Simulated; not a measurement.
Values are calculated unless marked as measured or tabulated.
All-electron atom: the cerium ion Ce+ in [Xe] 4f1 5d2.

Level of theory: scalar-relativistic Kohn-Sham, LDA (Slater exchange, Perdew-Wang correlation), spin-polarised, spherical densities, finite nucleus; open shells are filled with parallel spins first (spin-orbit coupling, left out, can overturn this in heavy ions); Fermi nuclear charge, rms radius 4.8771 fm (a radial shooting solver on a logarithmic mesh with Libxc functionals).

Energy parts (eV):
part                      energy
total                 -240909.45
kinetic                255253.14
electron-nucleus      -583488.13
Hartree                 92837.92
exchange-correlation    -5512.38

Orbitals (lengths in bohr, moments of r in powers of bohr; r(90%) holds 90 % of the orbital's charge):
[
 {"orbital": "1s down", "occ.": "1", "eigenvalue (eV)": "-40229.01", "r(90%)": "0.0443"},
 {"orbital": "1s up", "occ.": "1", "eigenvalue (eV)": "-40229.00", "r(90%)": "0.0443"},
 {"orbital": "2s up", "occ.": "1", "eigenvalue (eV)": "-6445.681", "r(90%)": "0.163"},
 {"orbital": "2s down", "occ.": "1", "eigenvalue (eV)": "-6445.623", "r(90%)": "0.163"},
 {"orbital": "2p up", "occ.": "3", "eigenvalue (eV)": "-5776.562", "r(90%)": "0.150"},
 {"orbital": "2p down", "occ.": "3", "eigenvalue (eV)": "-5776.517", "r(90%)": "0.150"},
 {"orbital": "3s up", "occ.": "1", "eigenvalue (eV)": "-1390.638", "r(90%)": "0.409"},
 {"orbital": "3s down", "occ.": "1", "eigenvalue (eV)": "-1390.346", "r(90%)": "0.409"},
 {"orbital": "3p up", "occ.": "3", "eigenvalue (eV)": "-1177.749", "r(90%)": "0.415"},
 {"orbital": "3p down", "occ.": "3", "eigenvalue (eV)": "-1177.457", "r(90%)": "0.415"},
 {"orbital": "3d up", "occ.": "5", "eigenvalue (eV)": "-874.3305", "r(90%)": "0.397"},
 {"orbital": "3d down", "occ.": "5", "eigenvalue (eV)": "-874.0811", "r(90%)": "0.397"},
 {"orbital": "4s up", "occ.": "1", "eigenvalue (eV)": "-284.3972", "r(90%)": "0.916"},
 {"orbital": "4s down", "occ.": "1", "eigenvalue (eV)": "-283.6050", "r(90%)": "0.916"},
 {"orbital": "4p up", "occ.": "3", "eigenvalue (eV)": "-214.8301", "r(90%)": "0.982"},
 {"orbital": "4p down", "occ.": "3", "eigenvalue (eV)": "-214.0349", "r(90%)": "0.982"},
 {"orbital": "4d up", "occ.": "5", "eigenvalue (eV)": "-114.6377", "r(90%)": "1.12"},
 {"orbital": "4d down", "occ.": "5", "eigenvalue (eV)": "-113.8312", "r(90%)": "1.12"},
 {"orbital": "5s up", "occ.": "1", "eigenvalue (eV)": "-45.0603", "r(90%)": "2.19"},
 {"orbital": "5s down", "occ.": "1", "eigenvalue (eV)": "-44.0680", "r(90%)": "2.18"},
 {"orbital": "5p up", "occ.": "3", "eigenvalue (eV)": "-27.7773", "r(90%)": "2.59"},
 {"orbital": "5p down", "occ.": "3", "eigenvalue (eV)": "-26.7107", "r(90%)": "2.58"},
 {"orbital": "4f up", "occ.": "1", "eigenvalue (eV)": "-9.8887", "r(90%)": "1.93"},
 {"orbital": "4f down", "occ.": "0", "eigenvalue (eV)": "-8.9909", "r(90%)": "1.91"},
 {"orbital": "5d up", "occ.": "2", "eigenvalue (eV)": "-7.8205", "r(90%)": "4.38"},
 {"orbital": "5d down", "occ.": "0", "eigenvalue (eV)": "-6.7078", "r(90%)": "4.55"}
]

The highest occupied level is 5d up at -7.820 eV. The configuration is held as typed, so some empty levels lie below it. The electron density at the nucleus is 3.961e+05 e/bohr^3 (large components only). Spin moment in Bohr magnetons: 3. Summed over all electrons, <r^2> = 58.82 bohr^2, which gives a Langevin (diamagnetic) susceptibility term of -46.6 x 10^-6 cm^3/mol.

Cost: the calculation behind this took 3.1 s of wall time on one thread (processor not recorded).
